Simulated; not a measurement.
Values are calculated unless marked as measured or tabulated.
Valence configurations of neutral actinium (all share [Rn]). Level of theory: non-relativistic Kohn-Sham, TPSS, spin-polarised, spherical densities, point nucleus; open shells are filled with parallel spins first (spin-orbit coupling, left out, can overturn this in heavy ions); meta-GGA in the generalised Kohn-Sham scheme; relativity is left out, which matters for an element this heavy (a radial shooting solver on a logarithmic mesh with Libxc functionals). Energies are relative to 6d1 7s2; eigenvalues in eV for spin up.

valence              E (eV)  moment (Bohr magnetons)   e(5f)   e(6d)   e(7p)   e(7s)
5f1 6d1 7s1          -0.722                        3  -1.137  -2.085       -  -2.683
5f1 7s2              -0.686                        1  -2.649       -       -  -3.072
5f1 6d0.5 7s1.5      -0.660                        2  -1.890  -2.475       -  -2.938
5f0.5 6d0.5 7s2      -0.562                        1  -4.008  -3.334       -  -3.263
6d1.5 7s1.5          -0.413                        2       -  -3.403       -  -3.244
5f0.5 6d1 7s1 7p0.5  -0.230                        3  -3.536  -3.282  -1.584  -3.408
5f0.5 6d2 7p0.5      -0.022                        3  -2.018  -2.348  -1.047       -
6d1 7s2               0.000                        1       -  -3.847       -  -3.426
6d0.5 7s2 7p0.5       1.280                        1       -  -4.682  -1.949  -4.035
7s2 7p1               2.722                        1       -       -  -2.408  -4.588

NIST lists [Rn] 6d1 7s2 as the ground configuration; this level of theory puts 5f1 6d1 7s1 lower, by 0.722 eV. The energies are those of spherical high-spin densities, not of single terms. Relativity is left out, which favours d and f over s occupation in heavy atoms.

Run times: 10 timed runs behind this took 0.31 to 0.36 s of wall time each (median 0.34 s), on one thread (processor not recorded).
